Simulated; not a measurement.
Tetramethylammonium bromide (C₄H₁₂BrN), relaxed as a singlet with RKS B3LYP-D4/def2-SVP, starting from the GFN2-xTB geometry. Force threshold 0.02 eV/Å.

Start:

```xyz
18

C    -0.803    1.182   -0.902
N    -0.105    0.154   -0.117
C    -0.446    0.287    1.309
C     1.352    0.304   -0.274
C    -0.500   -1.188   -0.577
H    -0.493    2.175   -0.580
H    -0.570    1.066   -1.960
H    -1.879    1.088   -0.765
H    -1.517    0.162    1.453
H     0.090   -0.496    1.864
H    -0.140    1.262    1.680
H     1.629    0.213   -1.321
H     1.673    1.272    0.103
H     1.843   -0.491    0.306
H    -0.231   -1.325   -1.622
H    -1.572   -1.328   -0.457
H     0.034   -1.931    0.034
Br    1.634   -2.404    1.829
```

**Question.** Estimate the energy that the relaxation releases and the steps that it takes.

**Answer.** 9.6 kJ/mol, in 4 steps; 13 s on 4 threads of Arm Neoverse V2 on a shared host. No frequencies were taken in this run, so the end may be a saddle point.

**Question.** Does the start keep its bonding and symmetry?

**Answer.** By distances, no bond broke or formed. The bond that changes most is N2–C3, from 1.47 to 1.51 Å (atoms count from 1). Point group C3v at the start, C3v at the end, both within 0.05 Å.

**Question.** Predict the relaxed structure.

**Answer.** 
```
atom   x (Å)   y (Å)   z (Å)
  C1  -0.813   1.197  -0.911
  N2  -0.104   0.154  -0.117
  C3  -0.451   0.288   1.343
  C4   1.387   0.302  -0.278
  C5  -0.509  -1.220  -0.587
  H6  -0.502   2.190  -0.559
  H7  -0.554   1.080  -1.971
  H8  -1.896   1.078  -0.777
  H9  -1.536   0.164   1.453
 H10   0.105  -0.508   1.881
 H11  -0.146   1.288   1.679
 H12   1.631   0.196  -1.343
 H13   1.674   1.299   0.081
 H14   1.857  -0.498   0.330
 H15  -0.239  -1.314  -1.647
 H16  -1.594  -1.322  -0.460
 H17   0.045  -1.950   0.039
Br18   1.645  -2.424   1.844
```
Bond lengths: 4 × C–N 1.49 to 1.51 Å; 12 × C–H 1.10 to 1.11 Å.
